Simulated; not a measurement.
The gradient vanishes at this geometry of InHF2 (point group C2v).

```xyz
4

In     0.1615     0.0000     0.0000
F     -1.0083     0.0000     1.5722
F     -1.0083     0.0000    -1.5722
H      1.8549     0.0000     0.0000
```
Charge 0, spin multiplicity 1.

Question: Is this stationary point a minimum or a saddle point for PBE/def2-TZVP with def2 ECPs, restricted? Give the evidence from the Hessian.

Answer: Minimum. Vibrational wavenumbers (cm⁻¹): 144, 370, 384, 574, 576, 1860.
